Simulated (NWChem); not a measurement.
System: BH3OCl2; SMILES of its parts B(Cl)Cl.O

The following NWChem deck was run.

```
start job
memory heap 200 mb stack 900 mb global 1100 mb
geometry units angstroms noautoz
  B      0.185290     0.599268     0.000000
  H      0.340554     1.798866     0.000000
  Cl    -0.523089    -0.094289     1.549670
  Cl    -0.523089    -0.094289    -1.549670
  O      1.716799    -0.076022     0.000000
  H      1.673311    -0.669660     0.788698
  H      1.673311    -0.669660    -0.788698
end
basis spherical
  B library def2-svp
  H library def2-svp
  Cl library def2-svp
  O library def2-svp
end
dft
  xc scan
  grid coarse
  iterations 150
  mulliken
end
task dft gradient
```

Parts of the log:

```
             Northwest Computational Chemistry Package (NWChem) 7.3.0
             --------------------------------------------------------

 CS  symmetry detected

                             Geometry "geometry" -> ""
                             -------------------------

 Output coordinates in angstroms (scale by  1.889725989 to convert to a.u.)

  No.       Tag          Charge          X              Y              Z
 ---- ---------------- ---------- -------------- -------------- --------------
    1 B                    5.0000     0.18277775     0.60385141     0.00000000
    2 H                    1.0000     0.35536537     1.80107979     0.00000000
    3 Cl                  17.0000    -0.53555240    -0.07939372    -1.54967000
    4 Cl                  17.0000    -0.53555240    -0.07939372     1.54967000
    5 O                    8.0000     1.70436563    -0.09350555     0.00000000
    6 H                    1.0000     1.65230131    -0.68645293    -0.78869800
    7 H                    1.0000     1.65230131    -0.68645293     0.78869800

 Effective nuclear repulsion energy (a.u.)     199.4880217698

      Symmetry information
      --------------------

 Group name             Cs
 Group number              2
 Group order               2
 No. of unique centers     5

                                 NWChem DFT Module
                                 -----------------

 Summary of "ao basis" -> "ao basis" (spherical)
 ------------------------------------------------------------------------------
       Tag                 Description            Shells   Functions and Types
 ---------------- ------------------------------  ------  ---------------------
 B                          def2-svp                 6       14   3s2p1d
 H                          def2-svp                 3        5   2s1p
 Cl                         def2-svp                 8       18   4s3p1d
 O                          def2-svp                 6       14   3s2p1d

      Symmetry analysis of basis
      --------------------------

        a'         47
        a"         32

            General Information
            -------------------
          SCF calculation type: DFT
          Wavefunction type:  closed shell.
          No. of atoms     :     7
          No. of electrons :    50
           Alpha electrons :    25
            Beta electrons :    25
          Charge           :     0
          Spin multiplicity:     1
          Use of symmetry is: on ; symmetry adaption is: on
          Maximum number of iterations: 150
          AO basis - number of functions:    79
                     number of shells:    37
          Convergence on energy requested:  1.00D-06
          Convergence on density requested:  1.00D-05
          Convergence on gradient requested:  5.00D-04

              XC Information
              --------------
                         SCAN Method XC Functional
                  SCAN metaGGA Exchange Functional  1.000
                        SCAN Correlation Potential  1.000

             Grid Information
             ----------------
          Grid used for XC integration:  coarse
          Radial quadrature: Mura-Knowles
          Angular quadrature: Lebedev.
          Tag              B.-S. Rad. Rad. Pts. Rad. Cut. Ang. Pts.
          ---              ---------- --------- --------- ---------
          B                   0.85       35           7.0       302
          H                   0.35       35           8.0       302
          Cl                  1.00       70           9.0       302
          O                   0.60       35           7.0       302
          Grid pruning is: on
          Number of quadrature shells:   210
          Spatial weights used:  Erf1

      Superposition of Atomic Density Guess
      -------------------------------------

 Sum of atomic energies:       -1019.34002396

      Non-variational initial energy
      ------------------------------

 Total energy =   -1020.508199
 1-e energy   =   -1804.038216
 2-e energy   =     584.041995
 HOMO         =      -0.377917
 LUMO         =       0.090052

      Symmetry analysis of molecular orbitals - initial
      -------------------------------------------------

  Numbering of irreducible representations:

     1 a'          2 a"

  Orbital symmetries:

     1 a'          2 a"          3 a'          4 a'          5 a"
     6 a'          7 a"          8 a'          9 a"         10 a'
    11 a"         12 a'         13 a'         14 a'         15 a"
    16 a'         17 a"         18 a'         19 a'         20 a"
    21 a'         22 a"         23 a'         24 a"         25 a'
    26 a'         27 a'         28 a"         29 a'         30 a"
    31 a'         32 a'         33 a'         34 a"         35 a'

     ---------------------------------------------
      Total Density - Mulliken Population Analysis
     ---------------------------------------------

    Atom       Charge   Shell Charges
 -----------   ------   -------------------------------------------------------
    1 B    5     4.43   1.99  0.82  0.10  1.06  0.35  0.11
    2 H    1     1.11   0.74  0.36  0.01
    3 Cl  17    17.39   2.00  1.99  1.23  0.71  5.94  2.18  3.32  0.01
    4 Cl  17    17.39   2.00  1.99  1.23  0.71  5.94  2.18  3.32  0.01
    5 O    8     8.36   1.99  1.09  0.57  2.94  1.77  0.01
    6 H    1     0.66   0.50  0.09  0.06
    7 H    1     0.66   0.50  0.09  0.06

   convergence    iter        energy       DeltaE   RMS-Dens  Diis-err
 ---------------- ----- ----------------- --------- --------- ---------
 d= 0,ls=0.0,diis     1  -1021.9545648307 -1.22D+03  1.47D-02  5.27D-01
 d= 0,ls=0.0,diis     2  -1021.9441093172  1.05D-02  9.22D-03  5.67D-01
 d= 0,ls=0.0,diis     3  -1022.0159615326 -7.19D-02  2.21D-03  4.04D-02
 d= 0,ls=0.0,diis     4  -1022.0216223330 -5.66D-03  3.87D-04  1.60D-03
 d= 0,ls=0.0,diis     5  -1022.0217688305 -1.46D-04  1.32D-04  3.22D-04
  Resetting Diis
 d= 0,ls=0.0,diis     6  -1022.0217990748 -3.02D-05  3.52D-05  1.13D-05
 d= 0,ls=0.0,diis     7  -1022.0218002650 -1.19D-06  1.65D-05  8.70D-07
 d= 0,ls=0.0,diis     8  -1022.0218002428  2.22D-08  8.82D-06  1.13D-06

         Total DFT energy =    -1022.021800242841
      One electron energy =    -1806.536426291403
           Coulomb energy =      655.337187238599
    Exchange-Corr. energy =      -70.310582959885
 Nuclear repulsion energy =      199.488021769848

 Numeric. integr. density =       50.000015676200

                  Occupations of the irreducible representations
                  ----------------------------------------------

                     irrep           alpha         beta
                     --------     --------     --------
                     a'               15.0         15.0
                     a"               10.0         10.0

                       DFT Final Molecular Orbital Analysis
                       ------------------------------------

 Vector   23  Occ=2.000000D+00  E=-2.855756D-01  Symmetry=a"
              MO Center= -4.9D-01, -7.1D-02, -1.2D-13, r^2= 3.5D+00
   Bfn.  Coefficient  Atom+Function         Bfn.  Coefficient  Atom+Function
  ----- ------------  ---------------      ----- ------------  ---------------
    30      0.341341  3 Cl px                48     -0.341341  4 Cl px
    31     -0.313060  3 Cl py                49      0.313060  4 Cl py
    27      0.242388  3 Cl px                45     -0.242388  4 Cl px
    28     -0.232705  3 Cl py                46      0.232705  4 Cl py
    24      0.142373  3 Cl px                42     -0.142373  4 Cl px

 Vector   24  Occ=2.000000D+00  E=-2.680367D-01  Symmetry=a"
              MO Center= -5.0D-01, -5.1D-02,  1.5D-13, r^2= 3.6D+00
   Bfn.  Coefficient  Atom+Function         Bfn.  Coefficient  Atom+Function
  ----- ------------  ---------------      ----- ------------  ---------------
    32      0.347290  3 Cl pz                50      0.347290  4 Cl pz
    29      0.254635  3 Cl pz                47      0.254635  4 Cl pz
    31     -0.231059  3 Cl py                49      0.231059  4 Cl py
    30     -0.214824  3 Cl px                48      0.214824  4 Cl px
    28     -0.174864  3 Cl py                46      0.174864  4 Cl py

 Vector   25  Occ=2.000000D+00  E=-2.654085D-01  Symmetry=a'
              MO Center= -2.6D-01,  3.5D-01, -1.4D-13, r^2= 3.5D+00
   Bfn.  Coefficient  Atom+Function         Bfn.  Coefficient  Atom+Function
  ----- ------------  ---------------      ----- ------------  ---------------
    31      0.384828  3 Cl py                49      0.384828  4 Cl py
    28      0.286370  3 Cl py                46      0.286370  4 Cl py
    16     -0.268556  2 H  s                 15     -0.264614  2 H  s
     5      0.205712  1 B  py                25      0.165928  3 Cl py
    43      0.165928  4 Cl py                 8      0.099313  1 B  py

[...]

                         DFT ENERGY GRADIENTS

    atom               coordinates                        gradient
                 x          y          z           x          y          z
   1 B       0.345400   1.141114   0.000000   -0.000703  -0.003353   0.000000
   2 H       0.671543   3.403547   0.000000    0.001019   0.006273   0.000000
   3 Cl     -1.012047  -0.150032  -2.928452   -0.001341  -0.001424  -0.003540
   4 Cl     -1.012047  -0.150032   2.928452   -0.001341  -0.001424   0.003540
   5 O       3.220784  -0.176700   0.000000    0.005968   0.009767   0.000000
   6 H       3.122397  -1.297208  -1.490423   -0.001801  -0.004919  -0.006835
   7 H       3.122397  -1.297208   1.490423   -0.001801  -0.004919   0.006835
```

Level: SCAN/def2-SVP. Coordinates come from a PBE-D3(BJ)/def2-SVP optimisation.
